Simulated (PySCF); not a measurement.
Intended: C₃H₆Cl, doublet, geometry from GFN2-xTB, R2SCAN/6-31G* (PySCF).

Input for PySCF:
```python
from pyscf import gto, scf, dft

mol = gto.M(
    atom='''
C    -1.12714493    0.54831026   -1.12061078
C     0.05858672    0.01652336   -0.40707604
C     1,43913294    0.42902159   -0.75611191
Cl   -0.19499081   -0.56806618    1.18693576
H    -1.37519472    1.56824688   -0.79981318
H    -0.93026778    0.57765788   -2.19090812
H    -2.00138196   -0.07334642   -0.93606275
H     2.16736257   -0.26712278   -0.34395903
H     1.67995543    1.42623389   -0.36587780
H     1.55092187    0.46232438   -1.83849467
''',
    basis='6-31g*',
    charge=0,
    spin=1,
    verbose=3,
)

mf = dft.UKS(mol)
mf.xc = 'r2scan'
mf.kernel()
```

It wrote (shortened):

```
SCF not converged.
SCF energy = -569.350492865764 after 50 cycles  <S^2> = 0.82645933  2S+1 = 2.0750512
```

**Question.** Why isn't this the intended calculation, and what should change?

**Answer.** A coordinate of atom 3 has a decimal comma. The run doesn't converge: `SCF not converged.`. Mend: use a decimal point.
```diff
     atom='''
-C    -1.12714493    0.54831026   -1.12061078
-C     0.05858672    0.01652336   -0.40707604
-C     1,43913294    0.42902159   -0.75611191
-Cl   -0.19499081   -0.56806618    1.18693576
-H    -1.37519472    1.56824688   -0.79981318
-H    -0.93026778    0.57765788   -2.19090812
-H    -2.00138196   -0.07334642   -0.93606275
-H     2.16736257   -0.26712278   -0.34395903
-H     1.67995543    1.42623389   -0.36587780
-H     1.55092187    0.46232438   -1.83849467
+C    -1.127145    0.548310   -1.120611
+C     0.058587    0.016523   -0.407076
+C     1.439133    0.429022   -0.756112
+Cl   -0.194991   -0.568066    1.186936
+H    -1.375195    1.568247   -0.799813
+H    -0.930268    0.577658   -2.190908
+H    -2.001382   -0.073346   -0.936063
+H     2.167363   -0.267123   -0.343959
+H     1.679955    1.426234   -0.365878
+H     1.550922    0.462324   -1.838495
 ''',
```
The mended run converges to -577.95438 Eh.
